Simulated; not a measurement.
`NBO` + `C=C(N)S` → `C=C(N)SBO` + NH₃  (ligand exchange at a B–N bond)

Computed with an electronic-structure code on PBE0-D4/def2-TZVP structures; ΔE is electronic, products minus reactants. CCSD(T)/CBS is the MP2 limit (def2-TZVPP, def2-QZVPP) plus CCSD(T) − MP2 in def2-TZVPP, frozen cores. This one scheme is used for every species. Functionals use def2-TZVPP. B3LYP here is the variant with VWN-RPA as its local correlation; programs differ in this. Each species was taken in one conformer, which may not be the lowest.

| level | ΔE (kcal/mol) | difference from CCSD(T)/CBS |
| --- | --- | --- |
| PBE-D4 | 3.8 | -0.9 |
| r2SCAN-D4 | 5.1 | 0.4 |
| PBE0-D4 | 4.8 | 0.1 |
| B3LYP-D4 | 6.1 | 1.4 |
| ωB97X-V | 6.0 | 1.3 |
| ωB97M-V | 6.1 | 1.4 |
| B2PLYP | 6.7 | 2.0 |
| PBE | 5.1 | 0.4 |
| r2SCAN | 5.5 | 0.8 |
| PBE0 | 6.0 | 1.3 |
| B3LYP | 8.2 | 3.5 |
| HF/def2-TZVPP | 11.3 | 6.6 |
| MP2/def2-TZVPP | 4.2 | -0.5 |
| SCS-MP2/def2-TZVPP | 5.6 | 0.9 |
| CCSD/def2-TZVPP | 6.2 | 1.5 |
| CCSD(T)/def2-TZVPP | 4.7 | 0.0 |
| HF/def2-QZVPP | 11.6 | 6.9 |
| MP2/def2-QZVPP | 4.3 | -0.4 |
| SCS-MP2/def2-QZVPP | 5.7 | 1.0 |
| HF/CBS(def2) | 11.6 | 6.9 |
| MP2/CBS(def2) | 4.2 | -0.5 |
| CCSD/CBS(def2) | 6.2 | 1.5 |
| CCSD(T)/CBS | 4.7 | 0 |

Largest T1 diagnostic among the species: 0.013.

The D4 term adds −2.1 kcal/mol with B3LYP and −1.2 kcal/mol with PBE0; it sums over pairs of atoms, weighted by their polarisabilities, and B3LYP, whose exchange is more repulsive, gets the larger term. In def2-TZVPP, CCSD(T) changes the Hartree–Fock value by −6.6 kcal/mol (the triples alone add −1.5 kcal/mol) and MP2 changes it by −7.1 kcal/mol. From PBE to PBE0 (25 % exact exchange), in def2-TZVPP and without D4, ΔE moves by +0.9 kcal/mol.

CCSD(T)/CBS has its own doubt, a few kJ/mol and more with outer-core shells, so smaller differences from it don't rank the levels.

Wall-clock times of runs on species here (4 to 12 atoms): PBE-D4/def2-TZVPP single point (4 runs), 1.1 to 3.1 s each on 2 to 4 threads; r2SCAN-D4/def2-TZVPP single point (4 runs), 1.4 to 6 s each on 2 to 4 threads; wB97M-V/def2-TZVPP single point (4 runs), 1.9 to 14 s each on 2 to 4 threads; PBE0-D4/def2-TZVP vibrational analysis (3 runs), 7.5 s to 2 min each on 2 threads. They ran on AMD EPYC 7R13 or Arm Neoverse V1 (where recorded). Some hosts were shared, and the program was a development build.
